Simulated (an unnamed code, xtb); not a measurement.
BClH6Si3: which of two structures lies lower

Structure a: a singlet given by its coordinates. Structure b: a singlet given by its coordinates. Both are isolated molecules in the gas phase, relaxed with PBE0-D3(BJ)/def2-SVP.

a (Å):

```yaml
atoms:
  - { symbol: B, position_ang: [0.8371, 0.1489, 0.0701] }
  - { symbol: Cl, position_ang: [3.8419, 0.1579, -1.8011] }
  - { symbol: Si, position_ang: [-1.0939, 0.6041, -0.2767] }
  - { symbol: Si, position_ang: [0.2454, 0.9797, -2.0992] }
  - { symbol: Si, position_ang: [2.2320, 1.1623, -0.9947] }
  - { symbol: H, position_ang: [1.0003, 1.0274, 0.9137] }
  - { symbol: H, position_ang: [1.1221, -1.0029, 0.2884] }
  - { symbol: H, position_ang: [-2.1077, -0.4724, -0.4549] }
  - { symbol: H, position_ang: [-1.6562, 1.8003, 0.4048] }
  - { symbol: H, position_ang: [0.3816, -0.3661, -2.7644] }
  - { symbol: H, position_ang: [2.7239, 2.4599, -0.4708] }
```

Close contacts (Å): B1–Si3 2.01, B1–Si5 2.03, Cl2–Si5 2.06, Si3–Si4 2.29, Si4–Si5 2.28, B1–H6 1.23, B1–H7 1.21, Si3–H8 1.49, Si3–H9 1.49, Si4–H10 1.51, Si5–H11 1.48.

b (Å):

```xyz
11

B     0.2829    0.8420   -0.9983
Cl   -3.1290    0.9203   -1.6965
Si    0.4969    0.6157    1.0013
Si   -0.5318   -1.1687    0.0018
Si   -1.3208   -0.0689   -1.8294
H    -0.4190    1.8391   -0.8690
H     1.2843    0.8468   -1.6715
H     1.8356    0.3275    1.5870
H    -0.3289    1.4797    1.8857
H     0.6043   -1.9800   -0.5705
H    -1.2597   -0.7341   -3.1565
```

Close contacts (Å): B1–Si3 2.02, B1–Si5 2.02, Cl2–Si5 2.07, Si3–Si4 2.29, Si4–Si5 2.28, B1–H6 1.23, B1–H7 1.21, Si3–H8 1.49, Si3–H9 1.49, Si4–H10 1.51, Si5–H11 1.49.

Energies in hartree; the thermal terms are from PBE0-D3(BJ)/def2-SVP harmonic frequencies (ideal gas, rigid rotor, one conformer each, 298.15 K, 1 atm) and include the zero-point energy:

|  | a | b |
| --- | --- | --- |
| E, CCSD(T)/def2-SVP | −1354.624716 | −1354.624011 |
| E, MP2/def2-SVP | −1354.537179 | −1354.536465 |
| E, MP2/def2-TZVPP | −1355.176716 | −1355.175937 |
| zero-point energy | 0.057939 | 0.057827 |
| H(298 K) − E | 0.067094 | 0.066970 |
| G(298 K) − E | 0.025066 | 0.024954 |

Task: Correct the CCSD(T) difference for the basis set by the MP2 change, then work out ΔE, ΔE₀, ΔH and ΔG for a → b in kcal/mol (1 Eh = 627.51 kcal/mol) and the equilibrium ratio [b]/[a].

Result: 1. Differences b − a: CCSD(T) +0.000705, MP2 in the small set +0.000714, MP2 in the large set +0.000779 Eh.
2. ΔE = +0.000705 + (+0.000779 − (+0.000714)) = +0.000770 Eh = +0.48 kcal/mol.
3. ΔE₀ = ΔE + ΔZPE = +0.000770 + (−0.000112) Eh = +0.41 kcal/mol.
4. ΔH = ΔE + (−0.000124) Eh = +0.41 kcal/mol.
5. ΔG = ΔE + (−0.000112) Eh = +0.41 kcal/mol, so ΔS = (ΔH − ΔG)/T = −0.1 J/(mol K).
6. kT = 0.9442 mEh, so K = [b]/[a] = exp(−ΔG/kT) = exp(−0.70) ≈ 0.5.

The two are too close for this level to say which is favoured. An error of 1 kcal/mol in ΔG would change K by a factor of 5.4. Mirror images and further conformers aren't counted.

Other levels gave ΔE = +0.4 (PBE0-D3(BJ)/def2-SVP); +0.4 (HF/def2-SVP); +0.4 (MP2/def2-SVP); +0.4 (CCSD(T)/def2-SVP) kcal/mol. The correlated steps freeze 21 core orbitals. Programs: unnamed code.

Hardware: 14 runs behind this (inputs of 11 atoms), on 2 threads of Intel Xeon Platinum 8259CL (Skylake/Cascade Lake). The unnamed code was a development build.
